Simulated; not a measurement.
Values are calculated unless marked as measured or tabulated.
The mean radii <r> (bohr) of the occupied orbitals of an atom or ion are listed with their occupations. Code: a radial shooting solver on a logarithmic mesh with Libxc functionals. Model: non-relativistic Kohn-Sham, PBE, spin-polarised, spherical densities, point nucleus.

| orbital | occ. | <r> |
|---|---|---|
| 1s up | 1 | 0.01467 |
| 1s down | 1 | 0.01467 |
| 2s up | 1 | 0.06114 |
| 2s down | 1 | 0.06114 |
| 2p up | 3 | 0.05148 |
| 2p down | 3 | 0.05148 |
| 3s up | 1 | 0.1509 |
| 3s down | 1 | 0.1509 |
| 3p up | 3 | 0.1427 |
| 3p down | 3 | 0.1427 |
| 3d up | 5 | 0.1230 |
| 3d down | 5 | 0.1230 |
| 4s up | 1 | 0.3156 |
| 4s down | 1 | 0.3156 |
| 4p up | 3 | 0.3132 |
| 4p down | 3 | 0.3132 |
| 4d up | 5 | 0.3057 |
| 4d down | 5 | 0.3057 |
| 4f up | 7 | 0.2858 |
| 4f down | 7 | 0.2858 |
| 5s up | 1 | 0.6327 |
| 5s down | 1 | 0.6327 |
| 5p up | 3 | 0.6532 |
| 5p down | 3 | 0.6532 |
| 5d up | 5 | 0.7070 |
| 5d down | 5 | 0.7069 |
| 6s up | 1 | 1.445 |
| 6s down | 1 | 1.440 |
| 6p up | 3 | 1.626 |
| 6p down | 3 | 1.618 |
| 5f up | 7 | 0.9238 |
| 5f down | 7 | 0.9210 |
| 6d up | 1 | 2.506 |
| 7p up | 1 | 4.685 |

Name the element and its charge. Open shells, if any, are filled with parallel spins first.

Answer. Z = 103, lawrencium, charge +1: Lr+ in [Rn] 5f14 6d1 7p1. The 1s radius gives Z: for a bare nucleus <r> = 1.5/Z, 0.01456 bohr for Z = 103, and screening makes it slightly larger (0.01467 here). The occupations add up to 102, and the charge is Z minus that.

Cost: the run behind this took 0.22 s of wall time on one thread (processor not recorded).
